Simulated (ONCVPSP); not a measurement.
# Building the ONCV potential for Pu (Z = 94) (LDA (Perdew-Zunger), fully relativistic).

- Element: plutonium (Pu)
- Generator: ONCVPSP 4.0.1
- Type: optimised norm-conserving Vanderbilt (ONCV)
- Functional: LDA (Perdew-Zunger)
- Relativity: fully relativistic
- Frozen core: [Xe] 4f14 5d10
- Valence charge: 16
- Reference configuration: 5f5.5 6s2 6p6 6d0.5 7s2
- Partial waves: 6s+7s: rc 2.65 bohr, ncon 4, nbas 7, qcut 3.6 1/bohr, 2 projectors; 6p: rc 1.85 bohr, ncon 4, nbas 8, qcut 3.9 1/bohr, 2 projectors, debl 1.3 Ha; 6d: rc 3.40 bohr, ncon 4, nbas 9, qcut 4.3 1/bohr, 1 projector; 5f: rc 1.55 bohr, ncon 4, nbas 9, qcut 9.1 1/bohr, 2 projectors, debl 2 Ha
- Local potential: polynomial inside 1.50 bohr (lpopt 4, dvloc0 0 Ha)
- Core correction: none

Open shells are filled in proportion to 2j + 1.

Results:

```
Cutoffs needed           : 48 Ha and 77 Ha (the cutoffs (Ha) at which the residual kinetic energy of the hardest occupied pseudo-wave falls to 1 and 0.1 mHa per electron)
Ghost test               : no bound ghost flagged; GHOST(+) flagged for p3/2 at 155.3 eV
Largest excitation error : +23 meV (all-electron minus pseudo) for 5f6 6s2 6p6 6d0 7s0, out of 4 test configurations
```

Generation and tests took about 8.1 s on one core of a shared server CPU.
